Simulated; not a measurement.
A trace of molecular dynamics of a periodic cell of 22 atoms, H14CO7 (contents 6 H2O + 1 H2CO, density as packed 0.95 g/cm³ with natural masses).

All numbers below come from DFT r2SCAN-D3(BJ), scalar-relativistic, plane waves, PAW. Settings: cutoff 500 eV, k mesh 1x1x1, fermi-dirac smearing 0.05 eV, no spin polarisation.

```json
{"ensemble": "NVE (velocity Verlet)", "starting velocities drawn for": "250 K", "seed": "815788"}
```

| time (fs) | T (K) | potential energy less start (eV) | conserved less start (meV/atom) |
| --- | --- | --- | --- |
| 0.0 | 250 | 0.000 | 0.00 |
| 6.0 | 874 | 4.728 | 291.85 |
| 12.0 | 1725 | 8.508 | 568.70 |
| 18.0 | 9375975 | 157.689 | 1163987.26 |
| 24.0 | 21091711 | 262.133 | 2614275.52 |
| 30.0 | 21520885 | 51.448 | 2657652.23 |
| 36.0 | 25023294 | 403.474 | 3105796.62 |
| 42.0 | 32286493 | 109.176 | 3988585.92 |
| 48.0 | 31354030 | 66.861 | 3871611.02 |
| 54.0 | 34156549 | 170.248 | 4222097.90 |
| 60.0 | 44527990 | 127.251 | 5499819.02 |
| 66.0 | 51199160 | 328.649 | 6332092.83 |
| 72.0 | 63309640 | 69.640 | 7814565.65 |

Task: Can this run be trusted? Judge the integration.

Result: The conserved energy changed by up to 7.8e+06 meV per atom, so the integration failed: the time step of 3 fs is too long for the fastest motions that this run met, and the later frames carry no physical meaning.

Time of the run: 17 min on 1 thread of Intel(R) Xeon(R) Platinum 8488C (Sapphire Rapids) (shared host), peak memory 0.85 GiB.
